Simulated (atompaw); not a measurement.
## Logarithmic derivatives: lawrencium, PAW (atompaw)

* Element: lawrencium
* Generator: atompaw 4.2.0.5
* Type: PAW
* Functional: PBE
* Relativity: scalar-relativistic
* Frozen core: [Xe] 4f14 5d10
* Valence charge: 25
* Reference configuration: 5f14 6s2 6p6 6d0 7s1 7p2
* Partial waves: 6s (bound): rc 1.45 bohr; 7s (bound): rc 1.65 bohr; 6p (bound): rc 2.40 bohr; 7p (bound): rc 2.40 bohr; 6d (bound, empty): rc 2.40 bohr; 6d channel at 0.85 Ry: rc 2.40 bohr; 5f (bound): rc 2.40 bohr; 5f channel at -0.35 Ry: rc 0.90 bohr
* Local potential: troulliermartins scheme with l = 4 at 0.5 Ry, radius 2.30 bohr
* Core correction: smooth core density matched at 2.25 bohr
* Augmentation charge: sinc compensation charge, radius 2.00 bohr; PAW radius 2.40 bohr; waves and projectors: custom polynom2 7 10 vanderbiltortho

The phase is arctan(r·u′/u) with u = r·R(r), unwrapped; energies in Ry, scanned from -8 to 5 Ry. A pole is an energy at which the radial function vanishes at the test radius. The pseudo phase is shifted by a multiple of π to meet the all-electron one at the reference energy, and phase errors are pseudo minus all-electron; the curves can meet again beyond the range given. Levels narrower than the energy grid can be missing from the lists of poles.

**Question.** For each channel, where are the poles, and over which energies does the pseudopotential scatter like the atom?

**Answer.**

```tsv
channel	radius (bohr)	reference energy (Ry)	poles, all-electron	poles, pseudo	unbroken range about the reference energy with phases within 0.05 rad	phase error 1 Ry above the reference energy (rad)
s	2.41	-0.56	-5.47, 3.82	-5.47, 3.71	the whole range	-0.001
p	2.41	-0.19	-2.08	-2.08	below 2.0	-0.001
d	2.41	-0.31	1.40	1.40	the whole range	-0.000
f	2.41	-1.19	-1.11	-1.11, 3.76	below 1.3	+0.001
```

Phases in the s channel:

| E (Ry) | all-electron | pseudo |
| --- | --- | --- |
| -8.00 | 1.399 | 1.399 |
| -7.52 | 1.389 | 1.389 |
| -7.04 | 1.377 | 1.377 |
| -6.56 | 1.357 | 1.357 |
| -6.08 | 1.308 | 1.308 |
| -5.60 | -1.027 | -1.027 |
| -5.12 | -1.712 | -1.712 |
| -4.64 | -1.757 | -1.756 |
| -4.16 | -1.784 | -1.784 |
| -3.68 | -1.810 | -1.810 |
| -3.20 | -1.838 | -1.838 |
| -2.72 | -1.875 | -1.874 |
| -2.24 | -1.923 | -1.923 |
| -1.76 | -1.994 | -1.994 |
| -1.28 | -2.109 | -2.109 |
| -0.80 | -2.325 | -2.325 |
| -0.32 | -2.790 | -2.790 |
| 0.16 | -3.567 | -3.567 |
| 0.64 | -4.109 | -4.109 |
| 1.12 | -4.360 | -4.361 |
| 1.60 | -4.490 | -4.492 |
| 2.08 | -4.569 | -4.571 |
| 2.56 | -4.623 | -4.625 |
| 3.04 | -4.663 | -4.667 |
| 3.52 | -4.695 | -4.700 |
| 4.00 | -4.722 | -4.730 |
| 4.48 | -4.746 | -4.758 |
| 4.96 | -4.769 | -4.789 |

Run time: the atompaw run behind this needed 30 s (wall time) on one thread (processor not recorded).
